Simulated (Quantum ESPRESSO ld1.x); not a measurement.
The run below uses ld1.x (Quantum ESPRESSO 7.5).

```
 &input
    atom='Yb',
    iswitch=1,
    rel=2,
    dft='SLA-VWN',
    config='[Xe] 4f14 6s1 5d0 6p0',
    cau_fact=274.072,
    rel_dist='average',
    verbosity='high',
    lsmall=.true.,
    prefix='ld1',
    max_out_wfc=37,
    file_charge='ld1.rho',
 /
```

Output (excerpt):

```
     Program LD1 v.7.5 starts

     --------------------------- All-electron run ----------------------------

     dirac relativistic calculation

     atomic number is 70.00
     dft =SLA-VWN   lsd =0 sic =0 latt =0  beta=0.20 tr2=1.0E-14
     Exchange-correlation= SLA-VWN
                           (   1   2   0   0   0   0   0)
     mesh =2107 r(mesh) =  99.43506 a.u. xmin = -8.00 dx = 0.00800
     1 Ry =  13.60569312 eV, c = 274.07200000

     n l j   nl                  e(Ry)          e(Ha)          e(eV)
     Spin orbit split results
     1 0 0.5 1S 1( 2.00)   -4241.040821348   -2120.520410674 -57702.2999374
     2 0 0.5 2S 1( 2.00)    -695.160075689    -347.580037844  -9458.1346612
     2 1 0.5 2P 1( 2.00)    -664.423488054    -332.211744027  -9039.9420822
     2 1 1.5 2P 1( 4.00)    -647.589480423    -323.794740211  -8810.9037403
     3 0 0.5 3S 1( 2.00)    -155.969155700     -77.984577850  -2122.0684691
     3 1 0.5 3P 1( 2.00)    -142.002236746     -71.001118373  -1932.0388559
     3 1 1.5 3P 1( 4.00)    -138.464250733     -69.232125366  -1883.9021040
     4 0 0.5 4S 1( 2.00)     -30.210827037     -15.105413518   -411.0392417
     4 1 0.5 4P 1( 2.00)     -24.540505186     -12.270252593   -333.8905826
     4 1 1.5 4P 1( 4.00)     -23.749308624     -11.874654312   -323.1258050
     3 2 1.5 3D 1( 4.00)    -112.873468864     -56.436734432  -1535.7217791
     3 2 2.5 3D 1( 6.00)    -111.988869381     -55.994434691  -1523.6861900
     5 0 0.5 5S 1( 2.00)      -3.992311557      -1.996155778    -54.3181659
     5 1 0.5 5P 1( 2.00)      -2.499834170      -1.249917085    -34.0119766
     5 1 1.5 5P 1( 4.00)      -2.405628425      -1.202814213    -32.7302421
     4 2 1.5 4D 1( 4.00)     -13.704765777      -6.852382889   -186.4628375
     4 2 2.5 4D 1( 6.00)     -13.538797880      -6.769398940   -184.2047292
     4 3 2.5 4F 1( 6.00)      -0.982888752      -0.491444376    -13.3728827
     4 3 3.5 4F 1( 8.00)      -0.956994603      -0.478497301    -13.0205749
     6 0 0.5 6S 1( 1.00)      -0.656626048      -0.328313024     -8.9338525
     5 2 1.5 5D 1( 0.00)      -0.533340368      -0.266670184     -7.2564654
     5 2 2.5 5D 1( 0.00)      -0.527579622      -0.263789811     -7.1780864
     6 1 0.5 6P 1( 0.00)      -0.423351148      -0.211675574     -5.7599858
     6 1 1.5 6P 1( 0.00)      -0.415450848      -0.207725424     -5.6524968
     Averaged results
     1 0     1S 1( 2.00)   -4241.040821348   -2120.520410674 -57702.2999374
     2 0     2S 1( 2.00)    -695.160075689    -347.580037844  -9458.1346612
     2 1     2P 1( 6.00)    -653.200816300    -326.600408150  -8887.2498543
     3 0     3S 1( 2.00)    -155.969155700     -77.984577850  -2122.0684691
     3 1     3P 1( 6.00)    -139.643579404     -69.821789702  -1899.9476880
     4 0     4S 1( 2.00)     -30.210827037     -15.105413518   -411.0392417
     4 1     4P 1( 6.00)     -24.013040811     -12.006520406   -326.7140642
     3 2     3D 1(10.00)    -112.342709174     -56.171354587  -1528.5004256
     5 0     5S 1( 2.00)      -3.992311557      -1.996155778    -54.3181659
     5 1     5P 1( 6.00)      -2.437030340      -1.218515170    -33.1574869
     4 2     4D 1(10.00)     -13.605185039      -6.802592520   -185.1079725
     4 3     4F 1(14.00)      -0.968092095      -0.484046048    -13.1715640
     6 0     6S 1( 1.00)      -0.656626048      -0.328313024     -8.9338525
     5 2     5D 1( 0.00)      -0.529883920      -0.264941960     -7.2094380
     6 1     6P 1( 0.00)      -0.418084282      -0.209042141     -5.6883264

     final scf error:  2.0E-15 reached in  50 iterations

     Etot =  -27081.647689 Ry,  -13540.823845 Ha, -368464.587724 eV

     Ekin =   27702.694369 Ry,   13851.347184 Ha,  376914.358263 eV
     Encl =  -65053.281229 Ry,  -32526.640614 Ha, -885094.981041 eV
     Eh   =   10819.466712 Ry,    5409.733356 Ha,  147206.343844 eV
     Exc  =    -550.527542 Ry,    -275.263771 Ha,   -7490.308791 eV
```

Run on one thread of a shared host, so times are rough (Intel(R) Xeon(R) Processor @ 2.60GHz): 0.74 s of CPU time, 1.4 s wall, 50 iterations on 2107 mesh points.
